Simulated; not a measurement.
Problem. The rutherfordium ion Rf6+ is in [Rn] 5f12. Calculated with a radial shooting solver on a logarithmic mesh with Libxc functionals: scalar-relativistic Kohn-Sham, PBE, spin-polarised, spherical densities, finite nucleus; Fermi nuclear charge, rms radius of each element as measured or else 0.836 A^(1/3) + 0.57 fm. Open shells are filled with parallel spins first. One electron is removed from 6p, 6s, 5f, 5d in turn, with full relaxation. Which removal costs least, and what does each cost?

Solution. 5f 105.39 eV; 6p 112.05 eV; 6s 160.98 eV; 5d 261.08 eV. The 5f electron leaves first.

Timing: 5 timed runs behind this took 0.46 to 0.48 s of wall time each (median 0.48 s), on one thread (processor not recorded).
